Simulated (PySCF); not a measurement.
**Multinuclear NMR of C3H7ClO3Si**

Bonds (- single, = double, # triple, : aromatic): C1-O2 1.410 Å, O2-Si3 1.616 Å, Si3-Cl4 2.023 Å, Si3-C5 1.918 Å, C5=O6 1.205 Å, Si3-O7 1.606 Å, O7-C8 1.408 Å. C1 carries H9, H10, H11; C5 carries H12; C8 carries H13, H14, H15.

[PySCF 2.14: structure optimised with GFN2-xTB; PBE0/pcSseg-1 with gauge-including orbitals; non-relativistic; fast rotation and ring inversion assumed for equivalent nuclei; one computed conformer; no solvent model]

(1) What are the $^{29}$Si shifts?

(2) Where does $^{17}$O resonate?

Answers

(1) 
```json
{"atoms": "Si3", "environment": "silicon bonded to C, Cl, 2 O", "σ (ppm)": "427.3", "δ (ppm)": "-71.3"}
```

Shieldings were converted by a linear fit to measured shifts: $^{29}$Si: δ = 279.94 − 0.822σ (rms 8.9 ppm, 72 shifts, 25.8 ppm with the 6 outliers that the fit left out vs TMS, solution or neat liquid). A few per cent of atoms miss by over 2 rms, more outside the fitted compound classes.

On a 300 MHz spectrometer $^{29}$Si resonates near 59.6 MHz, so 1 ppm is 59.6 Hz.

(2) 
| atoms | environment | σ (ppm) | δ (ppm) |
| --- | --- | --- | --- |
| O6 | carbonyl oxygen | -582.6 | 797.4 |
| O2/O7 | oxygen bonded to C, Si | 295.7 | -2.7 |

Shieldings were converted by a linear fit to measured shifts: $^{17}$O (scatter 10.7 ppm rms, 12.2 ppm with the 3 outliers that the fit left out vs liquid water, solution or neat liquid). Occasional misses reach two or three times the rms, and more in compound classes unlike the fitted ones.

On a 300 MHz spectrometer $^{17}$O resonates near 40.7 MHz, so 1 ppm is 40.7 Hz.

Timing: the PBE0/pcSseg-1 NMR shielding run behind this (15 atoms in its input) took 53 s on one thread of Arm Neoverse N1, with a peak memory of 0.82 GiB. The host was shared with other jobs, which can slow a run.
